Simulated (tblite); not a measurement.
Species: C₆H₁₂B₂.
Atom-mapped SMILES: `[BH2:1][C@H:2]1[C@@H:3]2[C@@H:4]([B:5]([CH3:6])[CH3:7])[C@H:8]12` (hydrogens: H9, H10 on B1; H11 on C2; H12 on C3; H13 on C4; H14, H15, H16 on C6; H17, H18, H19 on C7; H20 on C8)

Computed with GFN2-xTB (tblite), gas phase: L-BFGS steps from a force-field or distance-geometry start until the largest atomic force falls under 0.01 eV/Å.

Step 46: E = -580.1170 eV
```
atom  x, y, z in Å  |  force x, y, z in eV/Å
B1      3.1863    1.6526    0.8179    0.012   0.009   0.008
C2      2.1329    0.7774    0.0667    0.050   0.010   0.030
C3      1.1094   -0.1064    0.7228    0.005   0.016  -0.002
C4      0.2022   -0.2786   -0.4637   -0.040  -0.011   0.026
B5     -1.3061   -0.6988   -0.2973   -0.066  -0.025   0.014
C6     -1.6638   -2.0336    0.4663   -0.023  -0.016  -0.027
C7     -2.4423    0.2180   -0.8960   -0.018  -0.021  -0.005
C8      0.6691    1.0889   -0.0508    0.010   0.011   0.004
H9      3.9016    1.1663    1.6115   -0.053   0.030  -0.058
H10     3.3076    2.7892    0.5510   -0.010  -0.081   0.014
H11     2.5801    0.3560   -0.8424    0.042   0.012   0.009
H12     0.9756   -0.3913    1.7458    0.042   0.018  -0.014
H13     0.6745   -0.6876   -1.3632   -0.009   0.018   0.025
H14    -1.2983   -2.8895   -0.1021    0.018   0.011  -0.005
H15    -1.1710   -2.0986    1.4366   -0.025   0.030  -0.053
H16    -2.7304   -2.1849    0.6172    0.009   0.013   0.026
H17    -2.8913    0.8012   -0.0898    0.044  -0.015   0.005
H18    -3.2585   -0.3569   -1.3285   -0.011  -0.016  -0.023
H19    -2.0921    0.9288   -1.6415    0.001  -0.019   0.019
H20     0.1094    1.9584    0.2216    0.023   0.024   0.006
```

Step 47: E = -580.1183 eV
```
atom  x, y, z in Å  |  force x, y, z in eV/Å
B1      3.1905    1.6522    0.8158   -0.004   0.003   0.003
C2      2.1347    0.7777    0.0682    0.008   0.008  -0.008
C3      1.1096   -0.1016    0.7269    0.028  -0.010   0.006
C4      0.1993   -0.2755   -0.4566   -0.016   0.017   0.022
B5     -1.3074   -0.6997   -0.2988   -0.090  -0.005   0.049
C6     -1.6656   -2.0354    0.4628   -0.023  -0.037  -0.015
C7     -2.4440    0.2160   -0.8989   -0.033  -0.018  -0.008
C8      0.6702    1.0926   -0.0463    0.015   0.014  -0.008
H9      3.9049    1.1657    1.6086   -0.036   0.024  -0.043
H10     3.3107    2.7878    0.5478   -0.004  -0.063   0.012
H11     2.5777    0.3542   -0.8420    0.046   0.016   0.010
H12     0.9850   -0.3864    1.7500    0.016   0.006   0.016
H13     0.6680   -0.6867   -1.3565    0.016   0.020   0.010
H14    -1.2991   -2.8915   -0.1048    0.018   0.017  -0.007
H15    -1.1741   -2.1010    1.4341   -0.027   0.034  -0.061
H16    -2.7323   -2.1885    0.6130    0.015   0.020   0.020
H17    -2.8917    0.8000   -0.0915    0.053  -0.028  -0.017
H18    -3.2606   -0.3606   -1.3295   -0.004  -0.003  -0.016
H19    -2.0958    0.9264   -1.6464    0.000  -0.030   0.035
H20     0.1147    1.9650    0.2262    0.019   0.015   0.001
```

**Question.** Estimate the geometry and energy of step 48. (The exact step hangs on the optimiser's Hessian estimate; all steps are aligned on step 47, rigid shifts and turns removed.)

**Answer.** E = -580.1195 eV, largest force 0.101 eV/Å
```
atom  x, y, z in Å  |  force x, y, z in eV/Å
B1      3.1971    1.6520    0.8125   -0.025  -0.011  -0.010
C2      2.1360    0.7795    0.0718   -0.033  -0.001  -0.042
C3      1.1098   -0.0958    0.7335    0.036  -0.025   0.010
C4      0.1953   -0.2707   -0.4465    0.004   0.034   0.016
B5     -1.3108   -0.7003   -0.2980   -0.074   0.019   0.066
C6     -1.6685   -2.0388    0.4583   -0.019  -0.037  -0.007
C7     -2.4470    0.2126   -0.9026   -0.034  -0.019  -0.010
C8      0.6709    1.0978   -0.0394    0.013   0.010  -0.011
H9      3.9133    1.1653    1.6011   -0.010   0.007  -0.013
H10     3.3195    2.7850    0.5410    0.000  -0.025   0.004
H11     2.5746    0.3536   -0.8394    0.050   0.018   0.007
H12     0.9933   -0.3802    1.7571   -0.004  -0.002   0.037
H13     0.6611   -0.6836   -1.3471    0.029   0.021   0.003
H14    -1.2988   -2.8928   -0.1104    0.014   0.015  -0.009
H15    -1.1796   -2.1059    1.4304   -0.019   0.033  -0.054
H16    -2.7351   -2.1940    0.6067    0.010   0.017   0.012
H17    -2.8925    0.7997   -0.0958    0.046  -0.035  -0.029
H18    -3.2630   -0.3666   -1.3313   -0.007   0.009  -0.008
H19    -2.1001    0.9211   -1.6528    0.004  -0.035   0.041
H20     0.1193    1.9728    0.2333    0.018   0.007  -0.002
```

The energy changes by -0.0012 eV. The first-order estimate −F·Δx gives -0.0016 eV and the mean of the old and new forces, exact on a quadratic surface, -0.0012 eV. The step makes an angle of 78° with the force vector and moves no atom by more than 0.013 Å.

The cost below is that of the whole relaxation. On AMD EPYC 7R43, one thread, shared host, this took 0.95 s wall.
